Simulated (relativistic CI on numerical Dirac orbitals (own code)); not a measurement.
**Level scheme of Mt XLII**

These numbers are calculated, not measured: Dirac-Coulomb-Breit CI, KLI orbitals optimised for each configuration, a model potential for QED, unscaled Slater integrals (own radial code, finite nucleus).

Configurations in the expansion (outside the closed core [Kr] 4d10 4f14): 5s²5p⁶, 5s²5p⁵5d, 5s²5p⁵5f, 5s5p⁶5d, 5s²5p⁵5g, 5s5p⁶5f, 5s²5p⁵6s, 5s5p⁶5g, 5p⁶5d², 5p⁵5d³, 5p⁵5d²5f, 5p⁵5d²5g, 5p⁵5d²6s. Double excitations out of closed p, d and f shells are left out; levels of such configurations are missing from the list, as are those of other unlisted configurations, and high levels can miss mixing partners.

| No. | Configuration | Term | J | E (eV) | % | Next component (%) | Landé g | jj configuration (%) |
| --- | --- | --- | --- | --- | --- | --- | --- | --- |
| 1 | 5s²5p⁶ | ¹S | 0 | 0.000 | 100 |  |  | closed (100) |
| 2 | 5s²5p⁵5d | ³P° | 0 | 151.068 | 100 |  |  | 5p3/2^3 5d3/2 (100) |
| 3 | 5s²5p⁵5d | ³P° | 1 | 155.924 | 67 | 32 ³D° | 1.171 | 5p3/2^3 5d3/2 (97) |
| 4 | 5s²5p⁵5d | ³F° | 3 | 157.665 | 55 | 37 ¹F° | 1.067 | 5p3/2^3 5d3/2 (100) |
| 5 | 5s²5p⁵5d | ³D° | 2 | 158.798 | 54 | 19 ³F° | 1.071 | 5p3/2^3 5d3/2 (100) |
| 6 | 5s²5p⁵5d | ³F° | 4 | 190.257 | 100 |  | 1.246 | 5p3/2^3 5d5/2 (100) |
| 7 | 5s²5p⁵5d | ¹D° | 2 | 192.455 | 47 | 42 ³P° | 1.202 | 5p3/2^3 5d5/2 (100) |
| 8 | 5s²5p⁵5d | ³D° | 3 | 196.957 | 70 | 28 ¹F° | 1.230 | 5p3/2^3 5d5/2 (100) |
| 9 | 5s²5p⁵5d | ¹P° | 1 | 213.062 | 56 | 24 ³D° | 0.978 | 5p3/2^3 5d5/2 (96) |
| 10 | 5s²5p⁵5d | ³F° | 2 | 370.751 | 74 | 21 ¹D° | 0.763 | 5p1/2 5p3/2^4 5d3/2 (100) |
| 11 | 5s²5p⁵5d | ³D° | 1 | 385.830 | 45 | 42 ¹P° | 0.839 | 5p1/2 5p3/2^4 5d3/2 (99) |
| 12 | 5s²5p⁵5f | ³D | 1 | 390.044 | 98 | 2 5s5p⁶5d ³D | 0.496 | 5p3/2^3 5f5/2 (98) |
| 13 | 5s²5p⁵5f | ³D | 2 | 394.812 | 66 | 33 ³F | 0.996 | 5p3/2^3 5f5/2 (87) |
| 14 | 5s²5p⁵5f | ³G | 4 | 395.973 | 56 | 40 ¹G | 1.036 | 5p3/2^3 5f5/2 (100) |
| 15 | 5s²5p⁵5f | ³F | 3 | 398.283 | 54 | 22 ³G | 1.008 | 5p3/2^3 5f5/2 (99) |
| 16 | 5s²5p⁵5f | ³G | 5 | 403.260 | 100 |  | 1.196 | 5p3/2^3 5f7/2 (100) |
| 17 | 5s²5p⁵5f | ¹F | 3 | 405.579 | 48 | 39 ³D | 1.127 | 5p3/2^3 5f7/2 (98) |
| 18 | 5s²5p⁵5d | ³P° | 2 | 407.396 | 46 | 37 ³D° | 1.279 | 5p1/2 5p3/2^4 5d5/2 (100) |
| 19 | 5s²5p⁵5f | ³F | 4 | 409.037 | 70 | 27 ¹G | 1.172 | 5p3/2^3 5f7/2 (100) |
| 20 | 5s²5p⁵5d | ³F° | 3 | 409.225 | 43 | 34 ¹F° | 1.107 | 5p1/2 5p3/2^4 5d5/2 (100) |
| 21 | 5s²5p⁵5f | ¹D | 2 | 412.172 | 64 | 22 ³F | 0.945 | 5p3/2^3 5f7/2 (87) |
| 22 | 5s²5p⁵6s | ³P° | 2 | 476.802 | 100 |  | 1.497 | 5p3/2^3 6s (100) |
| 23 | 5s²5p⁵6s | ¹P° | 1 | 479.012 | 66 | 34 ³P° | 1.164 | 5p3/2^3 6s (100) |
| 24 | 5s5p⁶5d | ³D | 1 | 489.120 | 98 | 2 5s²5p⁵5f ³D | 0.495 | 5s 5d3/2 (98) |
| 25 | 5s5p⁶5d | ³D | 2 | 491.229 | 68 | 30 ¹D | 1.109 | 5s 5d3/2 (98) |
| 26 | 5s5p⁶5d | ³D | 3 | 523.157 | 98 | 1 5s²5p⁵5f ³F | 1.325 | 5s 5d5/2 (98) |
| 27 | 5s5p⁶5d | ¹D | 2 | 529.364 | 70 | 30 ³D | 1.046 | 5s 5d5/2 (99) |
| 28 | 5s²5p⁵5g | ³F° | 2 | 594.416 | 99 | 1 5s5p⁶5f ³F° | 0.664 | 5p3/2^3 5g7/2 (99) |
| 29 | 5s²5p⁵5g | ³F° | 3 | 597.307 | 75 | 18 ³G° | 1.015 | 5p3/2^3 5g7/2 (54) |
| 30 | 5s²5p⁵5g | ³H° | 6 | 598.200 | 100 |  | 1.164 | 5p3/2^3 5g9/2 (100) |

Energies count from the lowest computed level; ° marks odd parity. Filled j subshells are mostly left out of the jj labels.

The mean weight of the leading LS term, summed over parents, in these 30 levels is 73 %, and that of the leading jj configuration (from the same eigenvectors) 97 %, so jj coupling describes them better and the LS labels are nominal.

At this charge energies of transitions that change n are usually good to better than 1 %, and those within a shell (Δn = 0) to a few per cent.

LS names give the leading component of a level, which can be under half, so a name can repeat, a term be missing and a line seem to break the LS rules.

Run time: the calculation behind this took 1.4 s of wall time on one thread of Arm Neoverse V1. The host was shared with other jobs.
